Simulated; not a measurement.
Spin polarisation of the 6d5 shell in neutral bohrium. Start: [Rn] 5f14 6d(up 2.5, down 2.5) 7s2; electrons of 6d are moved from spin down to spin up, other shells keep equal spins. Calculated with a radial shooting solver on a logarithmic mesh with Libxc functionals: scalar-relativistic Kohn-Sham, PBE, spin-polarised, spherical densities, finite nucleus; Fermi nuclear charge, rms radius of each element as measured or else 0.836 A^(1/3) + 0.57 fm.

[
 {"moment (Bohr magnetons)": "0", "E - E(0) (eV)": "0.000", "e(6d up) (eV)": "-4.426", "e(6d down) (eV)": "-4.426", "7s down minus up (eV)": "0.000", "5f down minus up (eV)": "0.000", "6p down minus up (eV)": "0.000"},
 {"moment (Bohr magnetons)": "1", "E - E(0) (eV)": "-0.130", "e(6d up) (eV)": "-4.670", "e(6d down) (eV)": "-4.148", "7s down minus up (eV)": "0.427", "5f down minus up (eV)": "0.097", "6p down minus up (eV)": "0.402"},
 {"moment (Bohr magnetons)": "2", "E - E(0) (eV)": "-0.522", "e(6d up) (eV)": "-4.882", "e(6d down) (eV)": "-3.837", "7s down minus up (eV)": "0.858", "5f down minus up (eV)": "0.194", "6p down minus up (eV)": "0.804"},
 {"moment (Bohr magnetons)": "3", "E - E(0) (eV)": "-1.175", "e(6d up) (eV)": "-5.060", "e(6d down) (eV)": "-3.489", "7s down minus up (eV)": "1.294", "5f down minus up (eV)": "0.291", "6p down minus up (eV)": "1.207"},
 {"moment (Bohr magnetons)": "4", "E - E(0) (eV)": "-2.091", "e(6d up) (eV)": "-5.200", "e(6d down) (eV)": "-3.104", "7s down minus up (eV)": "1.735", "5f down minus up (eV)": "0.388", "6p down minus up (eV)": "1.609"},
 {"moment (Bohr magnetons)": "5", "E - E(0) (eV)": "-3.270", "e(6d up) (eV)": "-5.297", "e(6d down) (eV)": "-2.680", "7s down minus up (eV)": "2.179", "5f down minus up (eV)": "0.484", "6p down minus up (eV)": "2.010"}
]

At moment 5 the spin-polarisation energy is -3.270 eV and the 6d exchange splitting 2.618 eV, that is 0.524 eV per Bohr magneton; E = -I m^2/4 would give I = 0.523 eV.

Run times: 6 timed runs behind this took 0.49 s of wall time each, on one thread (processor not recorded).
